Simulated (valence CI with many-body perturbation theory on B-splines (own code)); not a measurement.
## Cn⁷⁹⁺: calculated level list

Calculated by valence CI with perturbative core correlation (CI+MBPT): five valence electrons over a frozen Dirac-Fock core [Ar] 3d10, a basis of 11 s, 11 p, 10 d, 8 f, 5 g, 2 h functions for each j, with the one-electron correlation potential Σ1, the two-electron term Σ2, the three-electron term Σ3, Breit, model QED; selected CI, second order for the rest, scaled by the run's own slope (own B-spline code, finite nucleus).

The last digits are not significant, and no measured levels were compared; by estimate large intervals hold to a few tenths of a per cent, small ones and those within an open d or f shell to about a per cent. Among the levels kept, up to 2300 cm⁻¹ of a level comes from second order outside the variational space, and about a tenth of that is noise between levels of different J, which matters for small intervals. The start configuration was taken from a lighter ion of the sequence.

Levels 91 to 135 of 175, with energies above the lowest level, (4s^2 4p1/2^2 4p3/2) J=3/2. "Leading %" is the weight of the configuration and term that name the level; weights of strongly mixed levels are sums over their largest components and can fall short. In the jj column 3d3/2^4 stands for four electrons in 3d with j = 3/2. Lifetimes count E1, E2, E3, M1 and M2 decay at the calculated energies, and are blank where another channel may lead or the interval is too uncertain; long ones can be off by a factor of two.

| No. | Configuration | Term | J | E (eV) | Leading % | Lifetime | g | Leading jj |
| --- | --- | --- | --- | --- | --- | --- | --- | --- |
| 91 | 4s4p³4f | ²F | 5/2 | 1974.4 | 34 | 52.0 fs | 0.925 | 4s 4p1/2^2 4p3/2 4f5/2 (87 %) |
| 92 | 4s4p³4f | ²D | 3/2 | 1981.7 | 35 | 48.7 fs | 0.774 | 4s 4p1/2^2 4p3/2 4f5/2 (91 %) |
| 93 | 4s4p³4f | ²G | 7/2 | 1986.7 | 21 | 61.6 fs | 0.935 | 4s 4p1/2^2 4p3/2 4f5/2 (72 %) |
| 94 | 4s²4p²5s | ⁴P | 1/2 | 2002.1 | 45 | 11.5 fs | 1.994 | 4s^2 4p1/2^2 5s (100 %) |
| 95 | 4s4p³4f | ⁴G | 11/2 | 2004.8 | 52 | 1.14 ps | 1.264 | 4s 4p1/2^2 4p3/2 4f7/2 (99 %) |
| 96 | 4s4p³4f | ⁴F | 7/2 | 2010.0 | 28 | 532 fs | 1.217 | 4s 4p1/2^2 4p3/2 4f7/2 (96 %) |
| 97 | 4s4p³4f | ⁴F | 9/2 | 2010.4 | 42 | 850 fs | 1.229 | 4s 4p1/2^2 4p3/2 4f7/2 (90 %) |
| 98 | 4s4p³4f | ²F | 5/2 | 2016.8 | 32 | 585 fs | 1.068 | 4s 4p1/2^2 4p3/2 4f7/2 (96 %) |
| 99 | 4s²4p4d4f | ⁴I | 9/2 | 2021.3 | 59 | 8.63 ps | 0.804 | 4s^2 4p1/2 4d3/2 4f5/2 (99 %) |
| 100 | 4s4p³4f | ²D | 3/2 | 2027.2 | 45 | 1.06 ps | 0.835 | 4s 4p1/2^2 4p3/2 4f7/2 (96 %) |
| 101 | 4s4p³4f | ²F | 7/2 | 2033.8 | 37 | 55.9 fs | 1.097 | 4s 4p1/2^2 4p3/2 4f7/2 (90 %) |
| 102 | 4s4p³4f | ²G | 9/2 | 2034.4 | 36 | 52.3 fs | 1.119 | 4s 4p1/2^2 4p3/2 4f7/2 (94 %) |
| 103 | 4s²4p4d4f | ⁴G | 5/2 | 2037.5 | 40 | 139 fs | 0.790 | 4s^2 4p1/2 4d3/2 4f5/2 (98 %) |
| 104 | 4s4p³4f | ²D | 5/2 | 2040.5 | 33 | 51.4 fs | 1.178 | 4s 4p1/2^2 4p3/2 4f7/2 (93 %) |
| 105 | 4s²4p4d4f | ⁴H | 7/2 | 2042.1 | 48 | 391 fs | 0.800 | 4s^2 4p1/2 4d3/2 4f5/2 (99 %) |
| 106 | 4s²4p4d4f | ²D | 3/2 | 2047.2 | 40 | 205 fs | 0.826 | 4s^2 4p1/2 4d3/2 4f5/2 (98 %) |
| 107 | 4s²4p4d4f | ²P | 1/2 | 2064.2 | 42 | 503 fs | 0.954 | 4s^2 4p1/2 4d3/2 4f5/2 (99 %) |
| 108 | 4s²4p4d4f | ²G | 7/2 | 2066.8 | 38 | 17.9 fs | 0.842 | 4s^2 4p1/2 4d3/2 4f5/2 (94 %) |
| 109 | 4s²4p4d4f | ²F | 5/2 | 2078.8 | 40 | 18.3 fs | 0.843 | 4s^2 4p1/2 4d3/2 4f5/2 (94 %) |
| 110 | 4s²4p4d4f | ²D | 3/2 | 2079.7 | 41 | 17.4 fs | 0.821 | 4s^2 4p1/2 4d3/2 4f5/2 (95 %) |
| 111 | 4s²4p4d4f | ²H | 9/2 | 2092.9 | 26 | 906 fs | 1.013 | 4s^2 4p1/2 4d3/2 4f7/2 (98 %) |
| 112 | 4s²4p4d4f | ⁴G | 7/2 | 2094.6 | 25 | 625 fs | 1.064 | 4s^2 4p1/2 4d3/2 4f7/2 (98 %) |
| 113 | 4s4p⁴ | ⁴P | 3/2 | 2095.8 | 80 | 55.0 fs | 1.561 | 4s 4p1/2 4p3/2^3 (96 %) |
| 114 | 4s²4p4d4f | ⁴D | 5/2 | 2099.2 | 25 | 474 fs | 1.163 | 4s^2 4p1/2 4d3/2 4f7/2 (97 %) |
| 115 | 4s²4p4d4f | ⁴I | 11/2 | 2101.0 | 32 | 1.50 ps | 0.995 | 4s^2 4p1/2 4d3/2 4f7/2 (97 %) |
| 116 | 4s²4p4d4f | ⁴P | 3/2 | 2103.7 | 30 | 947 fs | 1.431 | 4s^2 4p1/2 4d3/2 4f7/2 (98 %) |
| 117 | 4s²4p²5p | ²P° | 1/2 | 2106.8 | 47 | 21.7 fs | 0.653 | 4s^2 4p1/2^2 5p1/2 (100 %) |
| 118 | 4s4p⁴ | ²D | 5/2 | 2113.1 | 66 | 52.0 fs | 1.308 | 4s 4p1/2 4p3/2^3 (96 %) |
| 119 | 4s4p²4d² | ⁴F | 9/2 | 2115.3 | 33 | 221 fs | 1.263 | 4s 4p1/2^2 4d5/2^2 (95 %) |
| 120 | 4s4p²4d² | ²D | 5/2 | 2124.5 | 23 | 218 fs | 1.334 | 4s 4p1/2^2 4d5/2^2 (95 %) |
| 121 | 4s²4p4d4f | ²F | 7/2 | 2128.8 | 32 | 18.0 fs | 1.109 | 4s^2 4p1/2 4d3/2 4f7/2 (92 %) |
| 122 | 4s4p⁴ | ²P | 1/2 | 2131.8 | 61 | 22.9 fs | 1.348 | 4s 4p1/2 4p3/2^3 (94 %) |
| 123 | 4s²4p4d4f | ²G | 9/2 | 2132.0 | 32 | 19.2 fs | 1.069 | 4s^2 4p1/2 4d3/2 4f7/2 (92 %) |
| 124 | 4s4p⁴ | ²D | 3/2 | 2132.9 | 45 | 23.0 fs | 1.072 | 4s 4p1/2 4p3/2^3 (92 %) |
| 125 | 4s4p²4d² | ²F | 7/2 | 2136.5 | 26 | 127 fs | 1.086 | 4s 4p1/2^2 4d5/2^2 (92 %) |
| 126 | 4s4p²4d² | ²D | 3/2 | 2136.5 | 27 | 214 fs | 1.047 | 4s 4p1/2^2 4d5/2^2 (96 %) |
| 127 | 4s²4p4d4f | ²D | 5/2 | 2137.3 | 33 | 16.8 fs | 1.209 | 4s^2 4p1/2 4d3/2 4f7/2 (93 %) |
| 128 | 4s4p²4d² | ⁴P | 1/2 | 2144.8 | 40 | 223 fs | 1.952 | 4s 4p1/2^2 4d5/2^2 (97 %) |
| 129 | 4s²4p²4d | ²D | 3/2 | 2208.6 | 29 | 19.1 fs | 1.189 | 4s^2 4p3/2^2 4d3/2 (91 %) |
| 130 | 4s²4p²4d | ²F | 7/2 | 2209.8 | 40 | 31.8 fs | 1.092 | 4s^2 4p3/2^2 4d3/2 (99 %) |
| 131 | 4s²4p²4d | ²F | 5/2 | 2209.8 | 27 | 26.1 fs | 1.141 | 4s^2 4p3/2^2 4d3/2 (96 %) |
| 132 | 4s²4p²4d | ⁴P | 1/2 | 2211.8 | 49 | 20.4 fs | 1.770 | 4s^2 4p3/2^2 4d3/2 (93 %) |
| 133 | 4s²4p4d4f | ⁴H | 9/2 | 2219.9 | 32 | 256 fs | 0.969 | 4s^2 4p1/2 4d5/2 4f5/2 (99 %) |
| 134 | 4s²4p4d4f | ⁴G | 7/2 | 2220.7 | 28 | 238 fs | 0.978 | 4s^2 4p1/2 4d5/2 4f5/2 (98 %) |
| 135 | 4s²4p4d4f | ⁴F | 5/2 | 2222.6 | 32 | 234 fs | 0.940 | 4s^2 4p1/2 4d5/2 4f5/2 (98 %) |

Run time: a run of the calculation behind this took 4.4 min on one thread of Arm Neoverse V2. The host was shared with other jobs.
